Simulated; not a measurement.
Reactions of H₈N₂OSi₂ (`N[SiH](N)O[SiH3]`).

Gas-phase electronic energies from the program, PBE0-D4/def2-TZVP geometries. CCSD(T)/CBS adds triple-zeta CCSD(T) − MP2 to the extrapolated MP2 energy (def2 sets, frozen cores). This one scheme is used for every species. DFT in def2-TZVPP. For Ge outer-core shells are correlated without core-valence functions, which leaves a few kJ/mol of doubt a bond. Scalar relativity is left out up to krypton. One conformer a species, not always the lowest.

```
                                                               reaction  PBE0-D4 (kJ/mol)  MP2/CBS(def2) (kJ/mol)  ωB97M-V (kJ/mol)  CCSD(T)/CBS(def2) (kJ/mol)
`N[SiH](N)O[SiH3]` + `O[CH2][ZnH]` → `[SiH3]O[CH2][ZnH]` + `N[SiH](N)O`                10                       7                 8                           9
                 `N[SiH](N)O[SiH3]` + CH₃OH → `CO[SiH](N)O[SiH3]` + NH₃               -44                     -47               -47                         -47
                              `N[SiH](N)O[SiH3]` → `N[Si]N` + `O[SiH3]`               258                     273               252                         260
          `N[SiH](N)O[SiH3]` + `FCCCl` → `FC([SiH3])CCl` + `N[SiH](N)O`               121                     133               127                         130
                   `N[SiH](N)O[SiH3]` + HCl → `N[SiH](Cl)O[SiH3]` + NH₃               -44                     -45               -41                         -41
                           `N[SiH](N)O[SiH3]` → `N[SiH](N)O` + `[SiH2]`               344                     362               335                         341
                 `N[SiH](N)O[SiH3]` + CH₃OH → `CO[SiH](N)N` + `O[SiH3]`                20                      19                18                          20
                `N[SiH](N)O[SiH3]` + CH₃NH₂ → `CN[SiH](N)N` + `O[SiH3]`                65                      67                67                          69
  `N[SiH](N)O[SiH3]` + `[Cl][GeH3]` → `[SiH3][GeH2][Cl]` + `N[SiH](N)O`                73                      90                88                          86
                `N[SiH](N)O[SiH3]` + CH₃NH₂ → `NC[SiH](N)N` + `O[SiH3]`               143                     152               148                         151
```

Largest T1 diagnostic: 0.014, for `O[CH2][ZnH]`.

Wall times of runs on species here (2 to 15 atoms): PBE0-D4/def2-TZVPP single point (20 runs), 0.2 to 15 s each on 2 to 4 threads, plus one NVIDIA H100 GPU for 4 of the runs; wB97M-V/def2-TZVPP single point (20 runs), 0.8 to 27 s each on 2 to 4 threads, plus one NVIDIA H100 GPU for 4 of the runs; CCSD(T)/def2-TZVPP single point (18 runs), 0.25 s to 4.9 min each on 2 to 4 threads, plus one NVIDIA H100 GPU for 5 of the runs; PBE0-D4/def2-TZVP vibrational analysis (14 runs), 0.9 s to 3.5 min each on 2 to 4 threads, plus one NVIDIA H100 GPU for one of the runs. They ran on various AMD EPYC and Arm Neoverse processors (where recorded). Some hosts and some GPUs were shared with other jobs. The program was a development build.
